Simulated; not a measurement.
Reactions of `[CH3][Nb](=[NH])([NH2])[NH2]`.

Computed with an electronic-structure code on PBE0-D4/def2-TZVP structures; ΔE is electronic, products minus reactants. CCSD(T)/CBS is the MP2 limit (def2-TZVPP, def2-QZVPP) plus CCSD(T) − MP2 in def2-TZVPP, frozen cores. This one scheme is used for every species. DFT in def2-TZVPP. B3LYP here is the variant with VWN-RPA as its local correlation; programs differ in this. Elements past krypton have def2 core potentials. For Nb outer-core shells are correlated without core-valence functions, which leaves a few kJ/mol of doubt a bond. One conformer a species, not always the lowest.

| reaction | CCSD(T)/CBS(def2) (kcal/mol) |
| --- | --- |
| `[CH3][Nb](=[NH])([NH2])[NH2]` + H₂O → `[NH]=[Nb]([NH2])([NH2])[OH]` + CH₄ | -34.8 |
| `[CH3][Nb](=[NH])([NH2])[NH2]` + H–F → `[CH3][Nb](=[NH])([NH2])[F]` + NH₃ | ? |
| `[CH3][Nb](=[NH])([NH2])[NH2]` + H–F → `[NH]=[Nb]([NH2])([NH2])[F]` + CH₄ | -44.8 |
| `[CH3][Nb](=[NH])([NH2])[NH2]` + CH₄ → `[CH3][Nb]([CH3])(=[NH])[NH2]` + NH₃ | 26.4 |
| `[CH3][Nb](=[NH])([NH2])[NH2]` + HCl → `[NH]=[Nb]([NH2])([NH2])[Cl]` + CH₄ | -47.3 |
| `[CH3][Nb](=[NH])([NH2])[NH2]` + NH₃ → `[NH]=[Nb]([NH2])([NH2])[NH2]` + CH₄ | ? |

Task: Fill in the missing values. (An estimate is asked.)

Result: The calculation gave: `[CH3][Nb](=[NH])([NH2])[NH2]` + H–F → `[CH3][Nb](=[NH])([NH2])[F]` + NH₃: -21.6 kcal/mol; `[CH3][Nb](=[NH])([NH2])[NH2]` + NH₃ → `[NH]=[Nb]([NH2])([NH2])[NH2]` + CH₄: -21.2 kcal/mol.

Largest T1 diagnostic: 0.020, for `[NH]=[Nb]([NH2])([NH2])[F]`.

Wall-clock times of runs on species here (2 to 14 atoms): CCSD(T)/def2-QZVPP single point (5 runs), 0.75 to 10 s each on 2 threads; CCSD(T)/def2-TZVPP single point (12 runs), 0.25 s to 21 min each on 2 to 4 threads, plus one NVIDIA H100 GPU for one of the runs. They ran on various AMD EPYC, Arm Neoverse and Intel Xeon processors (where recorded). Some hosts and some GPUs were shared, so the times are rough. The program was a development build.
